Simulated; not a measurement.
CH6AlFS, closed shell: at the start structure of a reaction step.

Input (in.yaml):

```yaml
crystal:
  periodic: [false, false, false]
  atoms:
    - {symbol: Al, position_ang: [0.066906, 0.509118, 0.339244]}
    - {symbol: S, position_ang: [1.549555, 1.686943, -0.748885]}
    - {symbol: C, position_ang: [-1.457096, -0.289789, -0.540867]}
    - {symbol: F, position_ang: [0.206822, 0.498505, 1.987942]}
    - {symbol: H, position_ang: [1.565173, -1.378287, 0.094563]}
    - {symbol: H, position_ang: [1.157647, -1.667952, 0.657292]}
    - {symbol: H, position_ang: [2.231222, 1.979395, 0.372619]}
    - {symbol: H, position_ang: [-2.286333, 0.421726, -0.599536]}
    - {symbol: H, position_ang: [-1.215311, -0.592205, -1.563123]}
    - {symbol: H, position_ang: [-1.818585, -1.167455, 0.000852]}
basis:
  gaussian: {orbitals: STO-3G}
hamiltonian: {xc: pbe, dispersion: d4}
```

Launched with

```bash
dft run in.yaml --threads 4 --pin off --events-out ev --progress --plain --max-ram 9574MiB
```

What the program printed:

```
Functional definition: PBE
  name "PBE"
  cite "Perdew, Burke & Ernzerhof, Phys. Rev. Lett. 77, 3865 (1996) doi:10.1103/PhysRevLett.77.3865"
  parent pbe
  parameter kappa = 0.804
  parameter beta = 0.06672455060314922
  exchange = pbe_x(kappa = kappa, mu = beta*pi^2/3)
  correlation = pbe_c(beta = beta)
409 factors; integrals over basis functions are off by at most 7.6e-5 eV
mean field evaluation 1: about -21017.3119 eV, gradient 2.7e1 eV
mean field evaluation 2: about -21008.2320 eV, gradient 6.6e1 eV
mean field evaluation 4: about -21019.9205 eV, gradient 4.2e0 eV
mean field evaluation 8: about -21019.9168 eV, gradient 3.5e-2 eV
mean field -21019.91676702 eV, -772.4676933766 hartree, gradient 1.4e-5 eV, S^2 0.000000; 0 other end points of the search recorded, 0 dependent functions left out
reference -21019.91678904 eV, -772.4676941860 hartree; 25, 25 occupied and 9, 9 virtual orbitals, 409 factors
Total energy: -21020.09926810 eV, -772.4744001677 hartree
```

The lines “mean field evaluation” count trial sets of orbitals through the whole run, from several starts and some on an approximate energy, so they need not fall steadily or lie above the final value.

The run took about 0.35 s on 4 CPU threads of an Arm Neoverse V2 (shared host).
